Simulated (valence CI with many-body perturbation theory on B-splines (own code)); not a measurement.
E1 transitions of Ra LVIII

Method: valence CI with perturbative core correlation (CI+MBPT): three valence electrons over a frozen Dirac-Fock core [Ar] 3d10, a basis of 11 s, 11 p, 10 d, 8 f, 5 g, 2 h functions for each j, with the one-electron correlation potential Σ1, the two-electron term Σ2, the three-electron term Σ3, Breit, model QED; selected CI, second order for the rest, scaled by the run's own slope (own B-spline code, finite nucleus).

The last digits are not significant, and no measured levels were compared; by estimate large intervals hold to a few tenths of a per cent, small ones and those within an open d or f shell to about a per cent.

Lines 151 to 200 of 560 in falling wavelength, among levels below 101.10 Ry, chosen from the strongest by gf and those to the six lowest levels. Wavelengths and rates use the calculated energies. Electric multipoles are in the length gauge with retardation, E1 and E2 with the static RPA response of the core. Weak lines are less certain than strong ones. Lines between different terms over intervals too small for the method are left out, as are lines whose strength nearly cancels. The highest levels of a list are the least certain.

Levels are named by their leading jj configuration (3d3/2^4 stands for four electrons in 3d with j = 3/2), which in mixed levels can hold well under half, so a name can repeat and another be missing. Letters in brackets count levels of one name in rising energy.

```
λ vac (Å)                          Upper                          Lower   A (s⁻¹)  S (a.u.) with core polarisation  S without
    48.42         (4s 4p1/2 4d5/2) J=3/2     (4s 4p1/2 4p3/2) J=3/2 [b]  1.43e+11                         3.21e-02   3.36e-02
    48.41     (4s 4d3/2 4d5/2) J=7/2 [a]     (4s 4p3/2 4d3/2) J=5/2 [a]  1.26e+11                         5.65e-02   5.93e-02
    48.37             (4s 4d5/2^2) J=1/2     (4s 4p3/2 4d5/2) J=3/2 [b]  7.73e+11                         8.64e-02   9.06e-02
    48.32         (4s 4d5/2 4f7/2) J=9/2     (4s 4p3/2 4f7/2) J=7/2 [a]  2.52e+11                         1.40e-01   1.47e-01
    48.30  (4p1/2 4d3/2 4d5/2) J=5/2 [a]  (4p1/2 4p3/2 4d3/2) J=5/2 [a]  2.64e+11                         8.82e-02   9.24e-02
    48.27             (4s 4d5/2^2) J=3/2         (4s 4p3/2 4d5/2) J=1/2  5.39e+11                         1.20e-01   1.25e-01
    48.19     (4s 4d5/2 4f5/2) J=7/2 [a]     (4s 4d3/2 4d5/2) J=5/2 [c]  2.34e+11                         1.03e-01   1.08e-01
    48.13  (4p1/2 4d3/2 4d5/2) J=3/2 [a]  (4p1/2 4p3/2 4d3/2) J=3/2 [a]  3.59e+11                         7.91e-02   8.29e-02
    48.09          (4p1/2^2 4d5/2) J=5/2          (4p1/2^2 4p3/2) J=3/2  4.87e+11                         1.61e-01   1.68e-01
    48.09     (4s 4d5/2 4f5/2) J=3/2 [b]     (4s 4p3/2 4f7/2) J=5/2 [a]  1.85e+11                         4.06e-02   4.25e-02
    48.08          (4p1/2 4d5/2^2) J=1/2      (4p1/2 4p3/2 4d5/2) J=1/2  3.13e+11                         3.43e-02   3.59e-02
    48.07  (4p1/2 4d3/2 4d5/2) J=3/2 [b]  (4p1/2 4p3/2 4d3/2) J=3/2 [b]  1.63e+11                         3.57e-02   3.73e-02
    48.07     (4s 4p3/2 4f7/2) J=5/2 [b]     (4s 4p3/2 4d5/2) J=5/2 [a]  2.58e+11                         8.48e-02   8.88e-02
    48.04          (4p1/2 4d5/2^2) J=1/2  (4p1/2 4p3/2 4d5/2) J=3/2 [b]  7.87e+11                         8.61e-02   9.03e-02
    47.99     (4s 4d3/2 4d5/2) J=3/2 [b]     (4s 4p3/2 4d3/2) J=3/2 [b]  3.24e+11                         7.08e-02   7.41e-02
    47.97         (4s 4d5/2 4f5/2) J=9/2     (4s 4p3/2 4f5/2) J=7/2 [a]  6.70e+11                         3.65e-01   3.82e-01
    47.93     (4s 4p3/2 4d5/2) J=5/2 [a]             (4s 4p3/2^2) J=5/2  4.88e+11                         1.59e-01   1.67e-01
    47.92     (4s 4d5/2 4f5/2) J=5/2 [a]     (4s 4d3/2 4d5/2) J=5/2 [c]  1.31e+11                         4.28e-02   4.48e-02
    47.88  (4p1/2 4p3/2 4d5/2) J=3/2 [b]          (4p1/2 4p3/2^2) J=1/2  4.76e+11                         1.03e-01   1.08e-01
    47.85     (4s 4d3/2 4d5/2) J=5/2 [a]     (4s 4p3/2 4d3/2) J=5/2 [a]  1.82e+11                         5.90e-02   6.18e-02
    47.84      (4p1/2 4p3/2 4d5/2) J=1/2          (4p1/2 4p3/2^2) J=1/2  7.50e+11                         8.11e-02   8.50e-02
    47.78        (4s 4d5/2 4f5/2) J=11/2     (4s 4p3/2 4f7/2) J=9/2 [a]  5.85e+11                         3.78e-01   3.96e-01
    47.78     (4s 4d3/2 4d5/2) J=5/2 [a]     (4s 4p3/2 4d3/2) J=3/2 [a]  1.62e+11                         5.24e-02   5.49e-02
    47.77      (4p1/2 4d3/2 4d5/2) J=1/2  (4p1/2 4p3/2 4d3/2) J=1/2 [a]  5.57e+11                         6.00e-02   6.28e-02
    47.64         (4s 4p3/2 4d5/2) J=1/2             (4s 4p3/2^2) J=1/2  8.12e+11                         8.66e-02   9.09e-02
    47.45         (4s 4p1/2 4d5/2) J=7/2         (4s 4p1/2 4p3/2) J=5/2  5.20e+11                         2.19e-01   2.29e-01
    47.45             (4s 4d5/2^2) J=1/2         (4s 4p3/2 4d5/2) J=1/2  4.01e+11                         4.23e-02   4.43e-02
    47.44     (4s 4d5/2 4f5/2) J=7/2 [a]     (4s 4d3/2 4d5/2) J=5/2 [b]  4.70e+11                         1.98e-01   2.08e-01
    47.38             (4s 4d5/2^2) J=9/2     (4s 4p3/2 4d5/2) J=7/2 [a]  7.19e+11                         3.77e-01   3.95e-01
    47.27             (4s^2 4d5/2) J=5/2             (4s^2 4p3/2) J=3/2  6.78e+11                         2.12e-01   2.22e-01
    47.25     (4s 4d5/2 4f5/2) J=3/2 [a]         (4s 4p3/2 4f5/2) J=1/2  2.07e+11                         4.30e-02   4.51e-02
    47.16         (4s 4d5/2 4f7/2) J=9/2     (4s 4p3/2 4f7/2) J=9/2 [a]  2.67e+11                         1.38e-01   1.45e-01
    47.12          (4p3/2^2 4d5/2) J=3/2                (4p3/2^3) J=3/2  1.11e+12                         2.29e-01   2.40e-01
    47.07     (4s 4d5/2 4f5/2) J=5/2 [a]     (4s 4p3/2 4f5/2) J=3/2 [a]  2.36e+11                         7.28e-02   7.63e-02
    47.01     (4s 4d3/2 4d5/2) J=3/2 [a]     (4s 4p3/2 4d3/2) J=1/2 [a]  3.34e+11                         6.86e-02   7.19e-02
    46.99         (4s 4d5/2 4f5/2) J=9/2     (4s 4d3/2 4d5/2) J=7/2 [b]  1.50e+11                         7.71e-02   8.06e-02
    46.98     (4s 4d3/2 4d5/2) J=3/2 [a]     (4s 4p3/2 4d3/2) J=3/2 [a]  2.66e+11                         5.45e-02   5.71e-02
    46.96  (4p1/2 4p3/2 4d5/2) J=7/2 [b]          (4p1/2 4p3/2^2) J=5/2  9.89e+11                         4.05e-01   4.24e-01
    46.93     (4s 4p1/2 4f5/2) J=5/2 [b]     (4s 4p1/2 4d3/2) J=3/2 [b]  2.82e+11                         8.64e-02   9.03e-02
    46.89     (4s 4p1/2 4d5/2) J=5/2 [a]     (4s 4p1/2 4p3/2) J=3/2 [a]  6.53e+11                         1.99e-01   2.09e-01
    46.88  (4p1/2 4p3/2 4d5/2) J=5/2 [b]          (4p1/2 4p3/2^2) J=5/2  1.60e+11                         4.87e-02   5.11e-02
    46.84             (4s 4d5/2^2) J=7/2     (4s 4p3/2 4d5/2) J=7/2 [b]  2.42e+11                         9.80e-02   1.03e-01
    46.81         (4s 4d5/2 4f5/2) J=1/2         (4s 4p3/2 4f5/2) J=1/2  5.71e+11                         5.78e-02   6.06e-02
    46.78             (4s 4d5/2^2) J=5/2     (4s 4p3/2 4d5/2) J=3/2 [a]  1.33e+11                         4.03e-02   4.22e-02
    46.76  (4p1/2 4p3/2 4f5/2) J=5/2 [b]  (4p1/2 4p3/2 4d3/2) J=3/2 [b]  5.78e+11                         1.75e-01   1.83e-01
    46.75     (4s 4d5/2 4f5/2) J=7/2 [b]     (4s 4d3/2 4d5/2) J=5/2 [c]  2.50e+11                         1.01e-01   1.06e-01
    46.75     (4s 4p3/2 4d5/2) J=3/2 [b]             (4s 4p3/2^2) J=1/2  6.20e+11                         1.25e-01   1.31e-01
    46.73     (4s 4p3/2 4d5/2) J=5/2 [b]             (4s 4p3/2^2) J=3/2  1.25e+12                         3.79e-01   3.97e-01
    46.66  (4p1/2 4p3/2 4f5/2) J=3/2 [b]  (4p1/2 4p3/2 4d3/2) J=1/2 [b]  3.48e+11                         6.98e-02   7.30e-02
    46.63  (4p1/2 4p3/2 4f7/2) J=7/2 [a]  (4p1/2 4p3/2 4d3/2) J=5/2 [b]  2.87e+11                         1.15e-01   1.20e-01
```

Run time: the run behind this took 86 s of wall time on one thread of Arm Neoverse V2. The host was shared with other jobs.
